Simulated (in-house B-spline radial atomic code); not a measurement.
Checks on a self-consistent run for No LXXXI (No80+), [Ne] 3s1 3p6 3d5. Computed with a B-spline radial code for spherical atoms: Dirac-Hartree-Fock, average of configuration, Fermi nucleus of rms radius 5.89892 fm.

| orbital | q | ε (Eh) | <1/r> | <r²> | small-component weight |
| --- | --- | --- | --- | --- | --- |
| 1s1/2 | 2 | -5781.03538 | 149.439 | 0.000192734 | 0.16285 |
| 2s1/2 | 2 | -1328.14930 | 38.9765 | 0.00275764 | 0.039571 |
| 2p1/2 | 2 | -1295.19487 | 39.0133 | 0.00184507 | 0.039801 |
| 2p3/2 | 4 | -1053.61456 | 25.8884 | 0.0029608 | 0.032226 |
| 3s1/2 | 1 | -506.98869 | 14.599 | 0.0167715 | 0.014857 |
| 3p1/2 | 2 | -492.14079 | 14.493 | 0.0147712 | 0.014759 |
| 3p3/2 | 4 | -429.13361 | 10.9621 | 0.0196775 | 0.012701 |
| 3d3/2 | 2 | -412.01637 | 10.8211 | 0.0142306 | 0.012466 |
| 3d5/2 | 3 | -399.67771 | 10.1933 | 0.0154739 | 0.011998 |

Electron-electron repulsion V_ee = 2710.7564 hartree.

**Question.** What total energy follows from the eigenvalues?

**Answer.** The eigenvalues count the repulsion twice, so E = Σqε - V_ee = -26254.088 - 2710.756 = -28964.844 hartree; the run printed -28964.844.

**Question.** Does the Dirac virial theorem hold?

**Answer.** For a point nucleus E = -2c²Σq·w, with w the small-component weight. Here Σq·w = 0.76945 and c = 137.0360, so the ratio E/(-2c²Σq·w) is 1.002282; the finite nucleus accounts for the departure from 1.

**Question.** What diamagnetic shielding (Lamb formula) and susceptibility (Langevin formula) do the radii give?

**Answer.** σ = (α²/3)Σq<1/r> = 698.066/(3·137.036²) = 12391 ppm, and χ = -0.79199×10⁻⁶·Σq<r²> = -0.1753×10⁻⁶ cm³/mol with Σq<r²> = 0.22134 bohr². Both are non-relativistic formulas without the paramagnetism of open shells; for so heavy an element the full relativistic shielding is larger by tens of per cent and can be twice as large.

The calculation behind this took 0.32 s of wall time on one thread (processor not recorded).
